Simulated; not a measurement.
The gradient vanishes at this geometry of ReO2H3.

```xyz
6

Re    -0.1703    -0.2207    -0.0807
H     -0.2125     0.3015     1.4914
H      0.8056     0.5144    -1.2001
H      0.7920     1.0757     0.3857
O     -1.7468     0.1396    -0.6489
O      0.5099    -1.7884     0.0526
```
Charge 0, spin multiplicity 1.

Problem. Minimum or saddle, according to PBE/def2-TZVP with def2 ECPs, restricted?

Solution. Minimum. Harmonic wavenumbers (cm⁻¹): 280, 290, 672, 726, 755, 899 (the lowest ones). Spin–orbit coupling is left out, which matters for heavy atoms.
